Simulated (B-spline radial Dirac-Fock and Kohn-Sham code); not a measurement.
# Bh⁷⁺ 5d5/2: cross section and angular parameters

System: bohrium as Bh⁷⁺, [Rn] 5f14 (predicted ground configuration); threshold 298.5 eV (orbital energy of the model). Model: Dirac-Hartree-Slater photoionisation with a Latter tail; cross sections with all multipoles, angular parameters from the dipole term and its interference with E2. Program: a radial finite-basis atomic code.

The run's input, task.json:

```json
{"items": [{
  "Z": 107,
  "q": 7,
  "cfg": [[1, 0, 2], [2, 0, 2], [2, 1, 6], [3, 0, 2], [3, 1, 6], [3, 2, 10], [4, 0, 2], [4, 1, 6], [4, 2, 10], [4, 3, 14], [5, 0, 2], [5, 1, 6], [5, 2, 10], [5, 3, 14], [6, 0, 2], [6, 1, 6]],
  "A": 270,
  "rrms": 5.9733,
  "do": "xps",
  "hv": [65.8, 68.5, 80, 100, 113.0, 147.0, 150, 216.0, 286.0, 300, 436.0, 850.0, 925.0, 965.0, 1000, 1090.0, 1253.6, 1800.0, 2530.0, 2984.4, 3290.0, 4630.0, 4680.0, 6550.0, 8480.0, 9251.7, 12000.0, 12400.0, 13900.0]
}]}
```

Run with: `python xray2_run.py task.json out`

For linearly polarised light dσ/dΩ = σ/(4π) [1 + β P₂(cos θ) + (δ + γ cos²θ) sin θ cos φ], with θ from the polarisation vector and φ the angle between the beam and the projection of the electron momentum on the plane normal to the polarisation.

| hν (eV) | σ (kb) | β | γ | δ |
| --- | --- | --- | --- | --- |
| 436 | 167 | -0.800 | 0.072 | -0.026 |
| 850 | 146 | 0.537 | 0.242 | 0.068 |
| 925 | 137 | 0.657 | 0.277 | 0.056 |
| 965 | 132 | 0.711 | 0.288 | 0.050 |
| 1000 | 128 | 0.755 | 0.294 | 0.046 |
| 1090 | 117 | 0.851 | 0.297 | 0.035 |
| 1253.6 | 100 | 0.986 | 0.272 | 0.021 |
| 1800 | 60.6 | 1.232 | 0.113 | 0.002 |
| 2530 | 34.1 | 1.364 | -0.020 | 0.002 |
| 2984.4 | 24.9 | 1.401 | -0.043 | 0.007 |
| 3290 | 20.6 | 1.417 | -0.040 | 0.010 |
| 4630 | 9.94 | 1.438 | 0.078 | 0.027 |
| 4680 | 9.71 | 1.438 | 0.084 | 0.028 |
| 6550 | 4.39 | 1.414 | 0.367 | 0.052 |
| 8480 | 2.27 | 1.373 | 0.675 | 0.078 |
| 9251.7 | 1.80 | 1.355 | 0.793 | 0.088 |
| 12000 | ? | ? | ? | ? |
| 12400 | 0.795 | 1.282 | 1.232 | 0.130 |
| 13900 | 0.571 | 1.248 | 1.417 | 0.150 |

Problem. Give the values at 12000 eV.

Solution. σ = 0.873 kb, β = 1.291, γ = 1.180, δ = 0.124.

Values without a named source are computed, but for edge energies of neutral atoms, which are taken from tables.
